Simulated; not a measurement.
All-electron atom: the tungsten ion W5+ in [Xe] 4f14 6p1 (not the ground configuration). All-electron calculation, scalar-relativistic Kohn-Sham, LDA (Slater exchange, Perdew-Wang correlation), spin-polarised, spherical densities, finite nucleus; open shells are filled with parallel spins first (spin-orbit coupling, left out, can overturn this in heavy ions); Fermi nuclear charge, rms radius 5.3658 fm. Program: a radial shooting solver on a logarithmic mesh with Libxc functionals.

Radial electron density D(r) = 4 pi r^2 rho(r):

```
   r/bohr * D(r) (the largest magnitude, 136, reaches the edge; | marks zero)
 0.003492 |                 *
 0.004065 |                    *
 0.004732 |                       *
 0.005465 |                           *
 0.006362 |                               *
 0.007407 |                                  *
 0.008554 |                                     *
 0.009958 |                                       *
  0.01159 |                                        *
  0.01339 |                                        *
  0.01559 |                                       *
  0.01815 |                                     *
  0.02096 |                                    *
   0.0244 |                                   *
   0.0284 |                                     *
   0.0328 |                                        *
  0.03818 |                                             *
  0.04445 |                                                  *
  0.05134 |                                                     *
  0.05976 |                                                      *
  0.06958 |                                                   *
  0.08035 |                                              *
  0.09354 |                                          *
   0.1089 |                                          *
   0.1258 |                                             *
   0.1464 |                                                 *
   0.1704 |                                                 *
   0.1968 |                                           *
   0.2292 |                                 *
   0.2668 |                          *
   0.3081 |                         *
   0.3587 |                            *
   0.4176 |                              *
   0.4822 |                            *
   0.5614 |                      *
   0.6535 |               *
   0.7548 |          *
   0.8787 |       *
    1.023 |     *
    1.181 |    *
    1.375 |  *
    1.601 | *
    1.849 |*
    2.153 *
    2.506 *
    2.894 *
    3.369 *
    3.922 *
     4.53 *
    5.273 *
    6.139 *
```

D(r) has 4 maxima, at r = 0.0125, 0.0565, 0.157, 0.418 bohr, and minima at 0.0238, 0.102, 0.296 bohr, inside which lie 1.90, 11.08, 29.92 electrons.

Time and hardware: the calculation behind this took 0.2 s of wall time on one thread (processor not recorded).
